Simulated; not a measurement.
Au2+, configuration [Kr] 4d10 4f14 5s2 5p5.5 5d9.5 (fractional occupations, a model configuration). Calculated with a radial shooting solver on a logarithmic mesh with Libxc functionals: scalar-relativistic Kohn-Sham, BLYP, spin-polarised, spherical densities, finite nucleus; open shells are filled with parallel spins first (spin-orbit coupling, left out, can overturn this in heavy ions); Fermi nuclear charge, rms radius 5.4371 fm.

Unscreened Slater integrals over Kohn-Sham orbitals (hartree). They are taken over the spin-up orbitals.

| integral | value |
|---|---|
| F0(5d,5d) | 0.60992 |
| F2(5d,5d) | 0.31512 |
| F4(5d,5d) | 0.20830 |
| F0(5d,5p) | 0.69805 |
| F2(5d,5p) | 0.34348 |
| G1(5d,5p) | 0.41212 |
| G3(5d,5p) | 0.25492 |
| F0(5d,4f) | 0.79316 |
| F2(5d,4f) | 0.18308 |
| F4(5d,4f) | 0.084850 |
| G1(5d,4f) | 0.058319 |
| G3(5d,4f) | 0.055498 |
| G5(5d,4f) | 0.044566 |
| F0(5p,5p) | 0.84468 |
| F2(5p,5p) | 0.45513 |
| F0(5p,4f) | 1.0416 |
| F2(5p,4f) | 0.32324 |
| G2(5p,4f) | 0.12176 |
| G4(5p,4f) | 0.10342 |
| F0(4f,4f) | 1.8351 |
| F2(4f,4f) | 0.91184 |
| F4(4f,4f) | 0.58074 |
| F6(4f,4f) | 0.42036 |

Derived for the open shells (J is the average intra-shell exchange parameter used in DFT+U). 5p: J = F2/5 = 0.09103 hartree. 5d: Racah B = F2/49 - 5 F4/441 = 0.004069 hartree, C = 35 F4/441 = 0.01653 hartree, C/B = 4.06, F4/F2 = 0.661, J = (F2 + F4)/14 = 0.03739 hartree.

Time and hardware: the run behind this took 0.36 s (wall time) on one thread (processor not recorded).
